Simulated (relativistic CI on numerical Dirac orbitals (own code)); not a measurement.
**Energy levels of Md LXIII**

These numbers are calculated, not measured: Dirac-Coulomb-Breit CI, orbitals from a KLI potential per configuration, model QED (radiative potential, 1s self-energy scaled to tabulated hydrogen-like ionisation energies), unscaled Slater integrals (own radial code, finite nucleus).

CI space (outside the closed core [Ar] 3d10): 4s2.4p6.4d3, 4s2.4p6.4d2.4f, 4s2.4p5.4d4, 4s.4p6.4d4, 4s.4p6.4d3.4f, 4s2.4p6.4d.4f.5s, 4s2.4p6.4d2.5s, 4s2.4p6.4d2.5p, 4s2.4p6.4d2.5d, 4s2.4p5.4d3.5s, 4s2.4p6.4d.4f2, 4s2.4p6.4f3, 4s.4p6.4d.4f3, 4s2.4p6.4f2.5s, 4s2.4p6.4f2.5p, 4s2.4p6.4d.5s2, 4s2.4p6.4f.5s2, 4s.4p6.4d.4f.5s2, 4s2.4p6.5s2.5p. Double excitations out of closed p, d and f shells are left out; levels of such configurations are missing from the list, as are those of other unlisted configurations, and high levels can miss mixing partners. These lack a partner that the ground configuration has and come out too high: 4s2.4p6.4d2.5d, 4s2.4p5.4d3.5s.

The lowest level is 4s2.4p6.4d3 2D_3/2, with 43 % of that term; Hund's rules for 4s2.4p6.4d3 give 4F with J = 3/2, of which the calculation keeps J, while another term leads.

| No. | Configuration | Term | J | E (cm⁻¹) | % | Landé g | jj configuration (%) |
| --- | --- | --- | --- | --- | --- | --- | --- |
| 1 | 4s2.4p6.4d3 | 2D | 3/2 | 0 | 43 | 0.758 | 4d3/2^3 (100) |
| 2 | 4s2.4p6.4d3 | 4F | 5/2 | 722072 | 78 | 1.060 | 4d3/2^2 4d5/2 (100) |
| 3 | 4s2.4p6.4d3 | 4P | 3/2 | 748540 | 38 | 1.149 | 4d3/2^2 4d5/2 (100) |
| 4 | 4s2.4p6.4d3 | 4P | 1/2 | 776838 | 55 | 1.768 | 4d3/2^2 4d5/2 (100) |
| 5 | 4s2.4p6.4d3 | 2H | 9/2 | 776853 | 50 | 1.021 | 4d3/2^2 4d5/2 (100) |
| 6 | 4s2.4p6.4d3 | 2G | 7/2 | 778540 | 51 | 1.028 | 4d3/2^2 4d5/2 (99) |
| 7 | 4s2.4p6.4d3 | 2D | 5/2 | 899833 | 52 | 1.198 | 4d3/2^2 4d5/2 (99) |
| 8 | 4s2.4p6.4d3 | 4F | 7/2 | 1487326 | 73 | 1.139 | 4d3/2 4d5/2^2 (100) |
| 9 | 4s2.4p6.4d3 | 4F | 9/2 | 1516483 | 47 | 1.126 | 4d3/2 4d5/2^2 (99) |
| 10 | 4s2.4p6.4d3 | 4P | 3/2 | 1534046 | 40 | 1.089 | 4d3/2 4d5/2^2 (100) |
| 11 | 4s2.4p6.4d3 | 2P | 1/2 | 1550214 | 55 | 1.550 | 4d3/2 4d5/2^2 (100) |
| 12 | 4s2.4p6.4d3 | 4P | 5/2 | 1551578 | 48 | 1.335 | 4d3/2 4d5/2^2 (99) |
| 13 | 4s2.4p6.4d3 | 2H | 11/2 | 1565860 | 100 | 1.081 | 4d3/2 4d5/2^2 (100) |
| 14 | 4s2.4p6.4d3 | 2F | 7/2 | 1604782 | 73 | 1.073 | 4d3/2 4d5/2^2 (100) |
| 15 | 4s2.4p6.4d3 | 2F | 5/2 | 1605991 | 46 | 1.069 | 4d3/2 4d5/2^2 (99) |
| 16 | 4s2.4p6.4d3 | 2D | 3/2 | 1706380 | 85 | 0.846 | 4d3/2 4d5/2^2 (99) |
| 17 | 4p5.4d4(3P) | 4P° | 3/2 | 2147258 | 20 | 1.386 | 4p3/2^3 4d3/2^4 (98) |
| 18 | 4s2.4p6.4d3 | 2G | 9/2 | 2280766 | 46 | 1.176 | 4d5/2^3 (100) |
| 19 | 4s2.4p6.4d3 | 2P | 3/2 | 2343168 | 46 | 1.171 | 4d5/2^3 (99) |
| 20 | 4s2.4p6.4d3 | 2D | 5/2 | 2392046 | 57 | 1.176 | 4d5/2^3 (99) |
| 21 | 4p5.4d4(3P) | 4D° | 5/2 | 2824398 | 29 | 1.458 | 4p3/2^3 4d3/2^3 4d5/2 (98) |
| 22 | 4p5.4d4(5D) | 4P° | 1/2 | 2871358 | 27 | 1.693 | 4p3/2^3 4d3/2^3 4d5/2 (99) |
| 23 | 4p5.4d4(3P) | 2D° | 3/2 | 2878965 | 26 | 1.293 | 4p3/2^3 4d3/2^3 4d5/2 (99) |
| 24 | 4p5.4d4(1D) | 2F° | 7/2 | 2879160 | 24 | 1.211 | 4p3/2^3 4d3/2^3 4d5/2 (97) |
| 25 | 4p5.4d4(3F) | 4F° | 9/2 | 2881536 | 27 | 1.178 | 4p3/2^3 4d3/2^3 4d5/2 (98) |
| 26 | 4p5.4d4(1G) | 2H° | 11/2 | 2909080 | 30 | 1.134 | 4p3/2^3 4d3/2^3 4d5/2 (99) |
| 27 | 4p5.4d4(1G) | 2G° | 7/2 | 2922278 | 21 | 1.097 | 4p3/2^3 4d3/2^3 4d5/2 (97) |
| 28 | 4p5.4d4(1G) | 2F° | 5/2 | 2948096 | 24 | 1.036 | 4p3/2^3 4d3/2^3 4d5/2 (97) |
| 29 | 4p5.4d4(3F) | 4D° | 3/2 | 2975720 | 21 | 1.374 | 4p3/2^3 4d3/2^3 4d5/2 (96) |
| 30 | 4p5.4d4(3F) | 4D° | 5/2 | 2989084 | 22 | 1.207 | 4p3/2^3 4d3/2^3 4d5/2 (95) |

Energies count from the lowest computed level; ° marks odd parity. Percentages are summed over parent terms; the parents shown are those of the largest component, closed shells are left out there. Filled j subshells are mostly left out of the jj labels.

The mean weight of the leading LS term, summed over parents, in these 30 levels is 45 %, and that of the leading jj configuration (from the same eigenvectors) 99 %, so jj coupling describes them better and the LS labels are nominal.

At this charge energies of transitions that change n are usually good to better than 1 %, and those within a shell (Δn = 0) to a few per cent.

LS names give the leading component of a level, which can be under half, so a name can repeat, a term be missing and a line seem to break the LS rules.

Time and hardware: the run behind this took 2.8 s on one thread of Arm Neoverse N1. The host was shared with other jobs, which can slow a run.
